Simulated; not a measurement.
Problem. Species: neutral seaborgium. Configuration: [Rn] 5f14 7s2 6d(up 2, down 2) (spins set by hand, not the high-spin state). Method: scalar-relativistic Kohn-Sham, LDA (Slater exchange, Perdew-Wang correlation), spin-polarised, spherical densities, finite nucleus; Fermi nuclear charge, rms radius 5.97 fm (estimated from 0.836 A^(1/3) + 0.57 fm); computed with a radial shooting solver on a logarithmic mesh with Libxc functionals. Some entries of the table are withheld. Estimate them.

orbital  occ.  eigenvalue (eV)  <r> (bohr)  <r^2> (bohr^2)
1s          2        -165582.1     0.01088       0.0001704
2s          2        -32821.92     0.04561        0.002495
2p          6        -25597.35     0.04466        0.002456
3s          2        -8651.933      0.1184         0.01611
3p          6        -6706.654      0.1263         0.01855
3d         10        -5379.959      0.1160         0.01570
4s          2        -2385.682      0.2532         0.07237
4p          6        -1754.386         (1)         0.08885
4d         10        -1249.174      0.2888         0.09579
4f         14        -758.2366      0.2763         0.08823
5s          2              (2)      0.5056          0.2858
5p          6        -371.8245      0.5792          0.3766
5d         10        -193.1286      0.6616          0.4965
6s          2         -90.8458       1.080           1.302
6p          6              (3)       1.371           2.115
5f         14         -29.7931      0.8631          0.8850
7s          2          -7.0426       2.987           10.13
6d          4          -3.8942       2.354           6.682

Solution. 
(1) 4p <r> (bohr): 0.2798
(2) 5s eigenvalue (eV): -578.9455
(3) 6p eigenvalue (eV): -40.5708

Timing: the calculation behind this took 0.5 s of wall time on one thread (processor not recorded).
